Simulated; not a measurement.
## What each rung costs, and what it gives

The pair of CO (SMILES [C-]#[O+], atoms 1–2) and Si2H6 (SMILES [SiH3][SiH3], atoms 3–10), both closed shells, in one local arrangement (a lower one may exist), relaxed at PBE0-D4/def2-TZVP:

```xyz
10
angstrom
C -0.3610 -0.3470 -3.7592
O 0.4849 -0.1589 -4.4740
Si -0.2432 -0.0747 -0.1111
Si 0.2088 0.2001 2.1677
H -0.0029 1.2016 -0.8371
H 0.6457 -1.1204 -0.6857
H -1.6580 -0.4831 -0.3137
H -0.6742 1.2482 2.7468
H 1.6252 0.6089 2.3681
H -0.0253 -1.0746 2.8982
```

Interaction energies are counterpoise-corrected; the time is that of the whole pair.

Basis: as named in each row; cores frozen in the correlated methods. B3LYP uses VWN-RPA correlation. Extrapolation: Hartree–Fock as exp(−7.88 √X), correlation as X^−2.97.

Times are rough, for one single point on 4 threads of a shared host (Arm Neoverse V1).

The estimate by CCSD(T) at an estimated basis limit (MP2 extrapolated from triple and quadruple zeta, plus CCSD(T) − MP2 in triple zeta) is -0.59 kcal/mol.

```tsv
method	basis	time (s)	interaction energy (kcal/mol)	method less estimate
HF	STO-3G	under 1	0.33	0.93
PBE-D4	STO-3G	under 1	-0.43	0.17
SPW92	def2-SVP	under 1	-1.37	-0.77
B3LYP-D4	6-31G	under 1	-0.38	0.21
PBE-D4	def2-SVP	under 1	-0.71	-0.12
PBE0-D4	def2-SVP	under 1	-0.64	-0.05
CCSD(T)	def2-SVP	2	-0.02	0.58
PBE-D4	def2-TZVPPD	2	-0.68	-0.09
revPBE-D4	def2-TZVPPD	2	0.01	0.61
BLYP-D4	def2-TZVPPD	2	-0.03	0.57
B3LYP-D4	def2-TZVPPD	3	-0.24	0.35
PBE0-D4	def2-TZVPPD	3	-0.58	0.01
HSE06-D4	def2-TZVPPD	3	-0.60	-0.01
wB97M-V	def2-SVP	3	-0.67	-0.07
r2SCAN-D4	def2-TZVPPD	4	-0.46	0.13
B2PLYP	def2-TZVPPD	6	0.04	0.64
wB97X-V	def2-TZVPPD	8	-0.63	-0.04
B97M-V	def2-TZVPPD	8	-0.70	-0.10
wB97M-V	def2-TZVPPD	9	-0.60	-0.01
MP2	def2-QZVPPD	18	-0.54	0.05
CCSD(T)	def2-TZVPPD	120	-0.46	0.13
```

No T1 diagnostic of these runs exceeds 0.020.
